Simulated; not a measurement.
Problem. Excited configurations of the berkelium ion Bk2+: one electron is placed in a higher orbital outside [Rn] 5f8. The ground configuration is [Rn] 5f9. All-electron calculation, Dirac Kohn-Sham, LDA (Slater exchange, Perdew-Wang correlation), spin-unpolarised, spherical densities, point nucleus; open shells are shared between the two j in proportion to 2j + 1. Program: a radial shooting solver on a logarithmic mesh with Libxc functionals. Excitation = E - E(ground); binding = E(ion) - E, where the ion is the core of charge +3; n* = 3/sqrt(2 binding) in atomic units, and the quantum defect is n - n*. Eigenvalue and <r> are those of j = l + 1/2.

outer orbital  excitation (eV)  binding (eV)     n*  quantum defect  eigenvalue (eV)  <r> (bohr)
6d                       5.501        19.073  2.534           3.466          -14.493       2.621
6f                      16.727         7.848  3.950           2.050           -6.232       5.805
7s                       4.075        20.500  2.444           4.556          -17.242       3.203
7p                       9.807        14.768  2.880           4.120          -11.751       4.232
7f                      19.382         5.192  4.856           2.144           -4.306       10.07

Estimate the row for 7d.

Solution. excitation (eV) 15.404; binding (eV) 9.171; n* 3.654; quantum defect 3.346; eigenvalue (eV) -7.582; <r> (bohr) 6.023. The Delta-SCF ionisation energy is 24.574 eV (NIST Atomic Spectra Database: 21.6 eV, semi-empirical). Self-interaction in the functional shifts the binding energies and quantum defects, so they are the method's values and not measured ones. Spin polarisation and multiplet splitting are left out, so open shells lie too high by an amount that depends on their filling. Sharing an open shell by 2j + 1 raises it above the true ground level by a part of the spin-orbit splitting, which enters the differences from NIST.

Beside tabulated values, note that spin-unpolarised runs miss the spin-polarisation part of the exchange energy of open shells.

Cost: 8 timed runs behind this needed 0.17 to 0.2 s of wall time each (median 0.2 s), on one thread (processor not recorded).
